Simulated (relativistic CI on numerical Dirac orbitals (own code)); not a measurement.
# Slater and spin-orbit integrals, Fr LXIX

Method of calculation: Dirac-Coulomb-Breit CI, KLI orbitals optimised for each configuration, model QED, unscaled Slater integrals (own radial code, finite nucleus).

Slater integrals F^k, G^k are unscaled and averaged over j, outside the closed core [Ne]; ζ comes from projecting the Hamiltonian with its Breit term on Σ l·s of the shell.

- 3s²3p⁶3d: ζ(3d) = 529850 cm⁻¹; <r>(3d) = 0.1355, <r^2>(3d) = 0.0212 (bohr units).
- 3s²3p⁵3d²: ζ(3p) = 4.063e+06, F^2(3d,3d) = 756410, F^4(3d,3d) = 489490, F^2(3p,3d) = 649120, G^1(3p,3d) = 679360, G^3(3p,3d) = 456360, ζ(3d) = 526600 cm⁻¹; <r>(3p) = 0.151, <r^2>(3p) = 0.02653, <r>(3d) = 0.1356, <r^2>(3d) = 0.02124 (bohr units).
- 3s3p⁶3d²: F^2(3d,3d) = 756140, F^4(3d,3d) = 489310, G^2(3s,3d) = 538160, ζ(3d) = 528530 cm⁻¹; <r>(3s) = 0.1512, <r^2>(3s) = 0.02625, <r>(3d) = 0.1356, <r^2>(3d) = 0.02125 (bohr units).

(1) Give the Racah parameters of the d shell in 3s²3p⁵3d².

Averages of the first 10 configurations, taken without configuration mixing, which lowers the lowest level and can move excited configurations by several eV; other configurations of the list can lie among them:

```json
{"Configuration": "3s²3p⁶3d", "Parity": "even", "States": "10", "Average energy above the lowest level (eV)": "99.5"}
{"Configuration": "3s²3p⁵3d²", "Parity": "odd", "States": "270", "Average energy above the lowest level (eV)": "784.5"}
{"Configuration": "3s3p⁶3d²", "Parity": "even", "States": "90", "Average energy above the lowest level (eV)": "1575.6"}
{"Configuration": "3s²3p⁶4s", "Parity": "even", "States": "2", "Average energy above the lowest level (eV)": "3119.4"}
{"Configuration": "3s²3p⁶4p", "Parity": "odd", "States": "6", "Average energy above the lowest level (eV)": "3424.8"}
{"Configuration": "3s²3p⁶4d", "Parity": "even", "States": "10", "Average energy above the lowest level (eV)": "3705.4"}
{"Configuration": "3s²3p⁵3d4s", "Parity": "odd", "States": "120", "Average energy above the lowest level (eV)": "3791.5"}
{"Configuration": "3s²3p⁶4f", "Parity": "odd", "States": "14", "Average energy above the lowest level (eV)": "3871.7"}
{"Configuration": "3s²3p⁵3d4p", "Parity": "even", "States": "360", "Average energy above the lowest level (eV)": "4097.4"}
{"Configuration": "3p⁶3d³", "Parity": "even", "States": "120", "Average energy above the lowest level (eV)": "3066.1"}
```

Answers

(1) B = F²/49 − 5F⁴/441 = 9887 cm⁻¹ and C = 35F⁴/441 = 38848 cm⁻¹.

The run behind this took 0.38 s on one thread of Intel Xeon 6975P-C (Granite Rapids). The host was shared with other jobs, which can slow a run.
